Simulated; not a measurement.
Results of a calculation; reference values are marked as such.
The dubnium ion Db2+, configuration [Rn] 5f10 6d2 7s1 7p4 (not the ground configuration).

Level of theory: Dirac Kohn-Sham, BLYP, spin-unpolarised, spherical densities, finite nucleus; open shells fill j = l - 1/2 first; Fermi nuclear charge, rms radius 5.96 fm (estimated from 0.836 A^(1/3) + 0.57 fm) (a radial shooting solver on a logarithmic mesh with Libxc functionals).

Energy parts (Ry):
| part | energy |
|---|---|
| total | -79428.1065 |
| kinetic | 106253.6197 |
| electron-nucleus | -212955.6766 |
| Hartree | 28505.2199 |
| exchange-correlation | -1231.2695 |

Orbitals (lengths in bohr, moments of r in powers of bohr; <r^-3> diverges for s and p1/2; r(90%) holds 90 % of the orbital's charge):
orbital	occ.	eigenvalue (Ry)	<r^4>	<r^-3>	<1/r>	r(90%)	small-component weight
1s1/2	2	-11844.06	9.345e-08	-	159.1	0.0208	1.75e-01
2s1/2	2	-2337.289	0.00001173	-	41.68	0.0729	4.24e-02
2p1/2	2	-2269.687	6.343e-06	-	41.91	0.0621	4.28e-02
2p3/2	4	-1713.126	0.00001576	57780	26.61	0.0784	3.38e-02
3s1/2	2	-617.5513	0.0004183	-	14.85	0.177	1.48e-02
3p1/2	2	-585.3342	0.0003433	-	14.82	0.169	1.49e-02
3p3/2	4	-452.7778	0.0006624	15220	10.75	0.199	1.22e-02
3d3/2	4	-402.2324	0.0004047	2743	10.65	0.177	1.21e-02
3d5/2	6	-377.8386	0.0004821	1929	9.961	0.185	1.15e-02
4s1/2	2	-172.6308	0.007995	-	6.359	0.368	5.66e-03
4p1/2	2	-157.2823	0.007833	-	6.264	0.367	5.57e-03
4p3/2	4	-120.4991	0.01390	4317	4.873	0.423	4.54e-03
4d3/2	4	-96.42743	0.01354	751.8	4.704	0.423	4.32e-03
4d5/2	6	-90.10897	0.01566	511.3	4.460	0.438	4.09e-03
4f5/2	6	-58.42324	0.01368	135.8	4.235	0.425	3.75e-03
4f7/2	8	-56.61734	0.01464	124.5	4.144	0.432	3.65e-03
5s1/2	2	-44.77831	0.1224	-	2.920	0.725	2.05e-03
5p1/2	2	-38.19221	0.1372	-	2.813	0.747	1.95e-03
5p3/2	4	-28.14787	0.2430	1175	2.279	0.862	1.55e-03
5d3/2	4	-18.48063	0.3412	181.2	2.073	0.941	1.33e-03
5d5/2	6	-16.99037	0.3980	121.0	1.975	0.978	1.24e-03
6s1/2	2	-9.68510	2.229	-	1.295	1.50	5.88e-04
6p1/2	2	-7.42835	3.048	-	1.191	1.62	5.09e-04
5f5/2	6	-5.86486	1.050	22.04	1.582	1.25	8.39e-04
5f7/2	4	-5.58199	1.147	19.88	1.545	1.27	8.08e-04
6p3/2	4	-5.36655	5.873	232.3	0.9716	1.91	3.74e-04
6d3/2	2	-2.64849	15.72	25.31	0.7635	2.46	2.37e-04
6d5/2	0	-2.44414	18.92	16.49	0.7255	2.57	2.17e-04
7s1/2	1	-2.20055	54.00	-	0.5483	3.33	1.31e-04
7p1/2	2	-1.61431	93.17	-	0.4772	3.82	1.01e-04
7p3/2	2	-1.27161	176.7	38.96	0.3993	4.49	7.44e-05

The highest occupied level is 7p3/2 at -17.301 eV. The configuration is held as typed, so some empty levels lie below it. The density falls to 0.001 e/bohr^3 at r = 4.75 bohr. Summed over all electrons, <r^2> = 83.80 bohr^2, which gives a Langevin (diamagnetic) susceptibility term of -66.4 x 10^-6 cm^3/mol.

The calculation behind this took 0.25 s of wall time on one thread (processor not recorded).
